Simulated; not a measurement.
# Molecular dynamics of ClH$_{3}$Sn

Input:

```yaml
crystal:
  periodic: [false, false, false]
  atoms:
    - { symbol: Sn, position_ang: [0.243926, 0.0, -0.437593] }
    - { symbol: Cl, position_ang: [1.315509, 0.0, 2.011297] }
    - { symbol: H, position_ang: [1.84307, 0.0, 0.393239] }
    - { symbol: H, position_ang: [-0.804952, 1.363986, -0.349271] }
    - { symbol: H, position_ang: [-0.804952, -1.363986, -0.349271] }
basis:
  gaussian: { orbitals: def2-SVP }
hamiltonian:
  xc: cam_b3lyp
  dispersion: d4
md:
  timestep: 0.5
  n_steps: 200
  ensemble: nve
  temperature: 100.0
  initial_velocities: maxwell_boltzmann
  seed: 2590
```

Run as:

```bash
$ dft run input.yaml --threads 2 --pin off --max-ram 3072MiB --backend cpu --events-out ev --progress --plain --runs-dir out
```

It starts at the highest image of a converged band, a first-order saddle point between two minima.

Output, in part (step lines, the closing report, with atoms numbered from 0):

```
md step     0: t =     0.00 fs  T =   100.0 K  F+E_penalty+E_count = -18397.09815366 eV  E_kin = 0.038778 eV  conserved = -18397.05937566 eV  (25 SCF iters)
md step     1: t =     0.50 fs  T =    99.8 K  F+E_penalty+E_count = -18397.09805783 eV  E_kin = 0.038686 eV  conserved = -18397.05937166 eV  (27 SCF iters)
md step     2: t =     1.00 fs  T =    98.9 K  F+E_penalty+E_count = -18397.09771608 eV  E_kin = 0.038355 eV  conserved = -18397.05936150 eV  (27 SCF iters)
md step     3: t =     1.50 fs  T =    97.8 K  F+E_penalty+E_count = -18397.09728510 eV  E_kin = 0.037938 eV  conserved = -18397.05934676 eV  (28 SCF iters)
md step     4: t =     2.00 fs  T =    97.1 K  F+E_penalty+E_count = -18397.09699809 eV  E_kin = 0.037669 eV  conserved = -18397.05932876 eV  (28 SCF iters)
md step     5: t =     2.50 fs  T =    97.6 K  F+E_penalty+E_count = -18397.09714199 eV  E_kin = 0.037833 eV  conserved = -18397.05930903 eV  (28 SCF iters)
md step     6: t =     3.00 fs  T =    99.9 K  F+E_penalty+E_count = -18397.09803307 eV  E_kin = 0.038744 eV  conserved = -18397.05928894 eV  (23 SCF iters)
md step     7: t =     3.50 fs  T =   105.0 K  F+E_penalty+E_count = -18397.09999471 eV  E_kin = 0.040725 eV  conserved = -18397.05926964 eV  (23 SCF iters)
[... lines left out ...]
Total energy: -18398.10406489 eV, -676.1178537018 hartree
Atom 0 at     0.249974     0.000052    -0.425876 Å, force     0.383885     0.151839     3.736895 eV/Å
Atom 1 at     1.298316     0.000339     1.996161 Å, force    -0.362107    -0.016294    -1.803783 eV/Å
Atom 2 at     1.641407    -0.056813    -1.494900 Å, force    -0.993977     0.078369     0.297096 eV/Å
Atom 3 at    -0.746898     1.332845     0.186478 Å, force     0.573506    -0.231433    -1.189051 eV/Å
Atom 4 at    -0.768898    -1.294079     0.155546 Å, force     0.398693     0.017520    -1.041158 eV/Å
Dipole moment:    -0.317147     0.001771    -1.051572 e Å
```

The steps, from the saved trajectory:

```tsv
time (fs)	T (K)	potential energy less start (eV)	conserved less start (meV/atom)
0	100	0.000	0.00
3	100	0.000	0.02
6	197	-0.038	0.03
9	526	-0.165	0.05
12	1248	-0.445	0.07
15	2529	-0.942	-0.04
18	3779	-1.428	-0.22
21	4142	-1.568	-0.20
24	3779	-1.427	-0.13
27	3221	-1.211	-0.09
30	2697	-1.007	-0.06
33	2330	-0.865	-0.05
36	2235	-0.828	0.01
39	2661	-0.993	-0.08
42	3117	-1.171	-0.17
45	2995	-1.123	-0.15
48	2437	-0.907	-0.07
51	1995	-0.735	0.02
54	2221	-0.823	0.00
57	2920	-1.094	-0.11
60	3484	-1.313	-0.12
63	3853	-1.456	-0.11
66	4089	-1.548	-0.17
69	3755	-1.418	-0.17
72	2807	-1.050	-0.04
75	1948	-0.717	-0.03
78	1362	-0.489	0.03
81	1404	-0.505	0.06
84	2208	-0.817	-0.01
87	3275	-1.232	-0.12
90	3995	-1.511	-0.14
93	4220	-1.599	-0.20
96	3785	-1.430	-0.15
99	2996	-1.124	-0.13
```

The run went to its last step. The conserved energy stayed within 0.24 meV per atom of its start (net change -0.14 meV per atom), so the integration is sound. The kinetic energy rose, since the run started high on the potential surface and went downhill. A run of 0.1 ps of so small a system gives no equilibrium averages. The orbitals stay closed-shell, which can raise the energy where a bond breaks towards radicals; this wasn't checked here.

Between its relaxed ends the band would form Cl2–H3 and break Sn1–H3. These pairs go: Cl2–H3 1.70 → 3.51 Å, Sn1–H3 1.80 → 1.76 Å. In the last frame they stand as before the step (other bonds may differ from the relaxed reactants and products). It ends as one piece, ClH3Sn. Pairs count as bonded within 1.25 times the sum of covalent radii (0.12 Å more for H–H).

Last frame:

```xyz
5
Properties=species:S:1:pos:R:3
Sn 0.250 0.000 -0.426
Cl 1.298 0.000 1.996
H 1.641 -0.057 -1.495
H -0.747 1.333 0.186
H -0.769 -1.294 0.155
```

Run time: 2.3 min on 2 threads of AMD EPYC 9R45 96-Core Processor (Zen 5), with other jobs on the host, peak memory 0.15 GiB.
